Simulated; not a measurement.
Results of a calculation; reference values are marked as such.
All-electron atom: the polonium ion Po12+ in [Xe] 4f14 5d4.

Code: a radial shooting solver on a logarithmic mesh with Libxc functionals. Model: scalar-relativistic Kohn-Sham, BLYP, spin-polarised, spherical densities, finite nucleus; open shells are filled with parallel spins first (spin-orbit coupling, left out, can overturn this in heavy ions); Fermi nuclear charge, rms radius 5.5628 fm.

Energy parts (eV):
| part | energy |
|---|---|
| total | -602554.83 |
| kinetic | 685548.07 |
| electron-nucleus | -1492158.96 |
| Hartree | 214835.52 |
| exchange-correlation | -10779.46 |

Orbitals (lengths in bohr, moments of r in powers of bohr; <r^-3> diverges for s and p1/2):
orbital  occ.  eigenvalue (eV)  <r^-3>
1s up       1        -93436.28       -
1s down     1        -93436.28       -
2s up       1        -17043.56       -
2s down     1        -17042.89       -
2p up       3        -14577.03   32580
2p down     3        -14576.47   32580
3s up       1        -4298.034       -
3s down     1        -4297.756       -
3p up       3        -3595.440    7631
3p down     3        -3595.132    7631
3d up       5        -2899.407   912.3
3d down     5        -2898.905   912.2
4s up       1        -1161.308       -
4s down     1        -1160.654       -
4p up       3        -930.7161    1909
4p down     3        -930.0950    1908
4d up       5        -670.2118   203.5
4d down     5        -669.4801   203.6
4f up       7        -384.0572   42.66
4f down     7        -383.1733   42.79
5s up       1        -375.4004       -
5s down     1        -371.5985       -
5p up       3        -305.9403   422.9
5p down     3        -301.5562   428.6
5d up       4        -224.2930   38.47
5d down     0        -219.6904   38.55

The highest occupied level is 5d up at -224.29 eV. The density falls to 0.001 e/bohr^3 at r = 2.21 bohr. The electron density at the nucleus is 3.489e+06 e/bohr^3 (large components only). Spin moment in Bohr magnetons: 4.

Timing: the calculation behind this took 0.3 s on one thread (processor not recorded).
